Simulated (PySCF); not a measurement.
A species of formula C5H8Si has this rotational fingerprint, computed with PBE0-D3(BJ)/def2-SVP geometry optimisation, gas phase in PySCF 2.14.0:

| Item | Value |
| --- | --- |
| Rotational constants | A = 6033, B = 2344, C = 1740 MHz |
| Dipole components | \|μa\| = 1.04 D, \|μb\| = 0.36 D, \|μc\| = 0.00 D |
| Inertial defect | -9.04 u·Å² |
| κ | -0.72 |

Question: Which structure is it? (One computed conformer of each.)
A. `[SiH]1(C=CC=C1)C`
B. `[CH2:1]=[C:2]=[C:3]=[CH:4][CH2:5][SiH3:6]` with C3–C4–C5–Si6 102°
C. `CC1=C[SiH2]C=C1`
D. `[CH:1]#[C:2][CH2:3][C:4](=[CH2:5])[SiH3:6]` with C2–C3–C4–C5 -130°
E. `[CH:1]#[C:2][CH:3]1[CH2:4][SiH2:5][CH2:6]1` with C2–C3–C4–Si5 -149°, C3–C4–Si5–C6 19°, C4–Si5–C6–C3 -19°, C2–C3–C6–Si5 149°
F. `CC#C[SiH]1CC1`

Answer: C. It is CC1=C[SiH2]C=C1, an asymmetric top, point group Cs. The candidates at the same level (rigid rotor, commonest isotopes):

| SMILES | A (MHz) | B (MHz) | C (MHz) | μa (D) | μb (D) | μc (D) | Δ (u·Å²) | point group | rotor |
| --- | --- | --- | --- | --- | --- | --- | --- | --- | --- |
| CC#C[SiH]1CC1 | 9534 | 1181 | 1158 | 1.52 | 0.34 | 0.01 | -44.51 | – | – |
| CC1=C[SiH2]C=C1 | 6033 | 2344 | 1740 | 1.04 | 0.36 | 0.00 | -9.04 | Cs | asymmetric top |
| C=C=C=CC[SiH3] | 8738 | 1033 | 978.2 | 0.37 | 0.39 | 0.34 | -30.59 | C1 | near-prolate asymmetric top |
| C#CCC(=C)[SiH3] | 3933 | 2044 | 1473 | 0.09 | 0.81 | 0.15 | -32.62 | C1 | asymmetric top |
| C[SiH]1C=CC=C1 | 5370 | 2467 | 1953 | 0.18 | 0.00 | 0.59 | -40.26 | Cs | asymmetric top |
| C#CC1C[SiH2]C1 | 8390 | 1684 | 1508 | 0.38 | 0.00 | 0.04 | -25.25 | Cs | near-prolate asymmetric top |

`CC#C[SiH]1CC1` has A 58 % too high; `C#CC1C[SiH2]C1` has A 39 % too high; `C[SiH]1C=CC=C1` has C 12 % too high; `C#CCC(=C)[SiH3]` has A 35 % too low; `C=C=C=CC[SiH3]` has B 56 % too low. In the right answer the mirror of this Cs structure is the ab plane, so μc vanishes by symmetry. No structure here is proved a minimum.

Time and hardware: 6 timed runs behind this (PBE0-D3(BJ)/def2-SVP geometry optimisation; inputs of 14 atoms) took 25 to 81 s of wall time each (median 59 s), on one thread of various Arm Neoverse processors (where recorded). Some hosts were shared with other jobs, which can slow a run.
